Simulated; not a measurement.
Reaction (redistribution): `[CH3][In]([Cl])[C]#N` + `CCO[SiH2]Cl` → `CC[O][In]([CH3])[Cl]` + `N#C[SiH2]Cl`

Program: an electronic-structure code. Geometries: PBE0-D4/def2-TZVP. ΔE: electronic, gas phase. CBS: MP2 limit from def2 TZ/QZ plus the TZ coupled-cluster correction, frozen cores. Functionals use def2-TZVPP. def2 core potentials past Kr. For In outer-core shells are correlated without core-valence functions, which leaves a few kJ/mol of doubt a bond. Each species was taken in one conformer, which may not be the lowest.

| level | ΔE (kcal/mol) |
| --- | --- |
| r2SCAN-D4 | 17.4 |
| r2SCAN | 17.5 |
| CCSD(T)/def2-TZVPP | 19.3 |
| MP2/CBS(def2) | 17.5 |

(1) What does CCSD(T)/CBS give? (Estimate.)

Largest T1 diagnostic among the species: 0.014.

Results:

(1) Computed: +17.8 kcal/mol. The listed levels differ from it by -0.4, -0.3, 1.5, -0.3 kcal/mol.

In def2-TZVPP, CCSD(T) changes the Hartree–Fock value by −5.7 kcal/mol (the triples alone add −1.1 kcal/mol) and MP2 changes it by −6.0 kcal/mol. From PBE to PBE0 (25 % exact exchange), in def2-TZVPP and without D4, ΔE moves by +3.0 kcal/mol.

CCSD(T)/CBS has its own doubt, a few kJ/mol and more with outer-core shells, so smaller differences from it don't rank the levels.

Wall times of runs on species here: PBE0-D4/def2-TZVP vibrational analysis (3 runs), 52 s to 5.1 min each. They ran on 2 to 4 threads of AMD EPYC 7R13 or Arm Neoverse N1 (where recorded), plus one NVIDIA H100 GPU for one of the runs. Some shared hosts and GPUs; development build.
